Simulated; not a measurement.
A set of 12 reactions (ligand exchange), with CCSD(T)/CBS values in kJ/mol:

```
                                                                             reaction      ΔE
`O[SiH]1C=C1[SiH3]` + `O[SiH2][NH][AlH2]` → `[AlH2][NH][SiH2]O[SiH3]` + `O[SiH]1C=C1`   -87.9
         `[SiH3]C1=C[SiH2]O1` + `[F][AlH][SH]` → `[F][AlH][S][SiH3]` + `C1=C[SiH2]O1`   -59.2
                                              `[OH][InH2]` + HCl → `[Cl][InH2]` + H₂O   -91.2
                              `NC#C[SiH2][SiH3]` + `CBO` → `CBO[SiH2][SiH3]` + `C#CN`   -26.9
                           `B[Si](F)(Cl)O[SiH3]` + `BO` → `BOB` + `F[SiH](Cl)O[SiH3]`  -133.5
                                  `[SiH3]C[SiH]1CO1` + H₂S → `S[SiH]1CO1` + `C[SiH3]`   -52.3
                                    `CC(F)S[SiH3]` + `OBCl` → `[SiH3]OBCl` + `CC(F)S`   -33.9
                                           `F[CH2][ZnH]` + CH₃SH → `C[S][ZnH]` + `CF`  -125.7
                                                `OBS[SiH3]` + H₂S → `OBS` + `[SiH3]S`    -3.1
                            `BC#N` + `Cl[SiH]1N[SiH2]1` → `BN1[SiH2][SiH]1Cl` + `C#N`   -67.9
                                    `C[Si](O)(F)[SiH3]` + NH₃ → `C[Si](N)(O)F` + SiH₄   -85.9
                                   `N=[C](F)[AlH2]` + `NCN` → `NC[NH][AlH2]` + `N=CF`   -98.5
```

Isolated molecules relaxed with PBE0-D4/def2-TZVP; ΔE leaves out vibrations. CCSD(T)/CBS is the MP2 limit (def2-TZVPP, def2-QZVPP) plus CCSD(T) − MP2 in def2-TZVPP, frozen cores. This one scheme is used for every species. Functionals use def2-TZVPP. B3LYP here is the variant with VWN-RPA as its local correlation; programs differ in this. def2 core potentials past Kr. For In outer-core shells are correlated without core-valence functions, which leaves a few kJ/mol of doubt a bond. Scalar relativity is left out up to krypton. One conformer a species, not always the lowest.

(1) Give the mean, mean absolute and largest difference (level minus CCSD(T)/CBS, kJ/mol) for: r2SCAN-D4, PBE0-D4, B3LYP-D4, ωB97X-V, ωB97M-V, B2PLYP, PBE, B3LYP, HF/def2-TZVPP, MP2/def2-TZVPP, SCS-MP2/def2-TZVPP, CCSD/def2-TZVPP, MP2/def2-QZVPP, HF/CBS(def2). (Estimate.)

The largest T1 diagnostic in the set is 0.017, for `[OH][InH2]` (customary mark 0.02).

CCSD(T)/CBS is a level of theory with its own doubt, and the functionals carry their triple-zeta basis error, so these figures describe this set and don't rank the functionals.

Answers

(1) Computed: 
```csv
level,mean,mean absolute,largest
r2SCAN-D4,1.7,3.5,8.4
PBE0-D4,3.9,5.9,11.8
B3LYP-D4,0.7,1.5,4.8
ωB97X-V,0.9,1.7,6.0
ωB97M-V,0.0,1.9,6.8
B2PLYP,-0.8,3.2,-4.5
PBE,8.2,9.7,18.4
B3LYP,0.4,3.6,7.1
HF/def2-TZVPP,-11.0,12.2,-20.6
MP2/def2-TZVPP,-1.6,2.6,-7.6
SCS-MP2/def2-TZVPP,-2.4,3.6,-8.9
CCSD/def2-TZVPP,-1.1,2.6,-4.9
MP2/def2-QZVPP,-2.1,2.7,-7.1
HF/CBS(def2),-11.7,13.0,-22.8
```

Wall times of runs on species here (2 to 14 atoms): PBE0-D4/def2-TZVPP single point (47 runs), 0.2 to 7 s each on 2 to 4 threads; r2SCAN-D4/def2-TZVPP single point (47 runs), 0.45 to 10 s each on 2 to 4 threads; wB97X-V/def2-TZVPP single point (47 runs), 0.45 to 14 s each on 2 to 4 threads; CCSD(T)/def2-QZVPP single point (18 runs), 0.95 s to 5.7 min each on 2 to 4 threads, plus one NVIDIA H100 GPU for 2 of the runs; MP2/def2-QZVPP single point (26 runs), 4.2 to 51 s each on 2 to 4 threads; PBE0-D4/def2-TZVP vibrational analysis (43 runs), 0.8 s to 4.3 min each on 2 to 4 threads. They ran on various AMD EPYC, Arm Neoverse and Intel Xeon processors (where recorded). Some hosts and some GPUs were shared, and the program was a development build.
